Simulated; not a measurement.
Species: AlOH₃, charge 0, singlet.
wB97X-D3(BJ)/def2-SVP geometry:
```
Al
O 1 1.6483
H 2 1.4888 1 73.56
H 2 1.4888 3 147.11 1 0.00
H 1 1.5798 4 130.67 2 180.00
```

Hartree-Fock and CCSD correlation energies in hartree. UHF or UKS for unpaired electrons; spin-orbit terms are left out. Cores are frozen in correlated methods. No relativity. The T1 diagnostic of H3AlO (saddle point or complex, singlet) reaches 0.031 in the sets run. The restricted determinant of H3AlO (saddle point or complex, singlet) is unstable towards broken spin symmetry in at least one set run.

| basis | X | E(HF) | E(corr, CCSD) |
|---|---|---|---|
| cc-pV(T+d)Z | 3 | -318.37274 | -0.38301 |
| cc-pV(Q+d)Z | 4 | -318.38184 | -0.40483 |
| cc-pV(5+d)Z | 5 | -318.38406 | withheld |

Q: Fit E(corr) = E∞ + A/X³ to X = 3 and 4, predict X = 5, and compare with the run.

A: A = (-0.38301 - (-0.40483))/(1/27 - 1/64) = 1.0191; E∞ = -0.40483 - A/64 = -0.42075; at X = 5, E∞ + A/125 = -0.41260. The run gave -0.41250, 0.10 mEh above the prediction. The same form on X = 4 and 5 gives E∞ = -0.42055, 0.21 mEh above the first estimate.
